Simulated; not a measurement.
Species: the lead ion Pb+. Configuration: [Hg] 6p1 (the NIST ground configuration). Calculated with a radial shooting solver on a logarithmic mesh with Libxc functionals: Dirac Kohn-Sham, B86b exchange with PBE correlation, spin-unpolarised, spherical densities, point nucleus; open shells fill j = l - 1/2 first.

Normalised radial functions P(r) = r R(r) (large component), r in bohr:

r           5p1/2    5d3/2
0.001551   0.0189   0.0001
0.002103   0.0262   0.0001
0.002872   0.0370   0.0003
0.003924   0.0529   0.0006
0.005318   0.0754   0.0013
0.007266   0.1084   0.0028
0.009847   0.1524   0.0059
0.01345    0.2099   0.0125
0.01838    0.2737   0.0259
0.02491    0.3237   0.0509
0.03403    0.3256   0.0964
0.04612    0.2307   0.1660
0.063      0.0025   0.2576
0.08607   -0.2995   0.3330
0.1167    -0.4694   0.3165
0.1594    -0.2666   0.1254
0.216      0.2786  -0.2088
0.2951     0.6809  -0.4828
0.4031     0.3407  -0.3848
0.5463    -0.5469   0.1151
0.7463    -1.1964   0.7150
1.011     -1.0986   0.9921
1.382     -0.5805   0.8572
1.888     -0.1807   0.5197
2.559     -0.0326   0.2309
3.495     -0.0027   0.0680
4.737     -0.0001   0.0126
6.472     0.0000   0.0011
8.841     0.0000   0.0000

5p1/2: eigenvalue -109.36 eV, 3 radial nodes at r = 0.0632, 0.187, 0.457 bohr, <r> = 0.913 bohr, 90 % of the charge inside 1.32 bohr. 5d3/2: eigenvalue -29.884 eV, 2 radial nodes at r = 0.180, 0.516 bohr, <r> = 1.28 bohr, 90 % of the charge inside 1.93 bohr.

Timing: the calculation behind this needed 0.22 s (wall time) on one thread (processor not recorded).
